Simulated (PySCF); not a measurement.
Isomers of C5H14Si, from PBE0-D3(BJ)/def2-SVP geometry optimisation, gas phase (PySCF 2.14.0). One conformer each, no zero-point energy, no frequencies.

Question: Which is lowest in electronic energy at this level?
A. SiH2Me(nBu), `CCCC[SiH2]C`: A = 7027, B = 1003, C = 937.6 MHz, dipole 0.81 D
B. `CC[Si](C)(C)C` (SiEtMe3): A = 3016, B = 1845, C = 1842 MHz, dipole 0.05 D
C. `[CH3:1][CH2:2][CH2:3][CH2:4][CH2:5][SiH3:6]` with C1–C2–C3–C4 180°, C2–C3–C4–C5 180°, C3–C4–C5–Si6 180°: A = 12892, B = 782.5, C = 761.7 MHz, dipole 0.92 D

Answer: B. That is SiEtMe3, `CC[Si](C)(C)C`, 17.9 kcal/mol below the next.

```json
{"SMILES": "CC[Si](C)(C)C", "mapped SMILES": "–", "E (Eh)": "-487.90529", "relative (kcal/mol)": "0.0", "relative (kJ/mol)": "0.0", "dipole (D)": "0.05"}
{"SMILES": "[H][Si]([H])(C)CCCC", "mapped SMILES": "–", "E (Eh)": "-487.87671", "relative (kcal/mol)": "17.9", "relative (kJ/mol)": "75.0", "dipole (D)": "0.81"}
{"SMILES": "CCCCC[SiH3]", "mapped SMILES": "[CH3:1][CH2:2][CH2:3][CH2:4][CH2:5][SiH3:6]", "E (Eh)": "-487.86405", "relative (kcal/mol)": "25.9", "relative (kJ/mol)": "108.3", "dipole (D)": "0.92"}
```

Cost: 3 timed runs behind this (PBE0-D3(BJ)/def2-SVP geometry optimisation; inputs of 20 atoms) took 53 s to 3.3 min of wall time each, on one thread of various AMD EPYC, Arm Neoverse and Intel Xeon processors. The hosts were shared with other jobs.
